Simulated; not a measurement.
`[AlH2][SiH2][SiH2][SiH3]` + NH₃ → `N[SiH2][AlH2]` + `[SiH3][SiH3]`  (cleavage of the Si–Si bond)

Program: an electronic-structure code. Geometries: PBE0-D4/def2-TZVP. ΔE: electronic, gas phase. CBS: MP2 limit from def2 TZ/QZ plus the TZ coupled-cluster correction, frozen cores. This one scheme is used for every species. Each species was taken in one conformer, which may not be the lowest. Close contacts that the SMILES don't draw, and that count in the energies: H···Al 2.01 Å in `[AlH2][SiH2][SiH2][SiH3]`.

| species | CCSD(T)/CBS(def2) energy (Eh) |
| --- | --- |
| `[AlH2][SiH2][SiH2][SiH3]` | -1114.63456 |
| NH₃ | -56.50880 |
| `N[SiH2][AlH2]` | -589.40062 |
| `[SiH3][SiH3]` | -581.74359 |

Problem. Work out ΔE.

Solution. ΔE = (-589.40062) + (-581.74359) − (-1114.63456) − (-56.50880) = -0.00085 Eh = -0.5 kcal/mol.

Largest T1 diagnostic among the species: 0.014.

The D4 term adds +3.6 kcal/mol with B3LYP and +2.0 kcal/mol with PBE0; it sums over pairs of atoms, weighted by their polarisabilities, and B3LYP, whose exchange is more repulsive, gets the larger term. In def2-TZVPP, CCSD(T) changes the Hartree–Fock value by +11.7 kcal/mol (the triples alone add +1.9 kcal/mol) and MP2 changes it by +10.9 kcal/mol. From PBE to PBE0 (25 % exact exchange), in def2-TZVPP and without D4, ΔE moves by −1.3 kcal/mol.

B3LYP here is the variant with VWN-RPA as its local correlation; programs differ in this.

Wall times of runs on species here (4 to 13 atoms): PBE0-D4/def2-TZVPP single point (4 runs), 0.46 to 5.5 s each; PBE0-D4/def2-TZVP vibrational analysis (4 runs), 7.5 s to 4 min each. They ran on 2 to 4 threads of various AMD EPYC and Arm Neoverse processors (where recorded). Some hosts were shared, so the times are rough. The program was a development build.
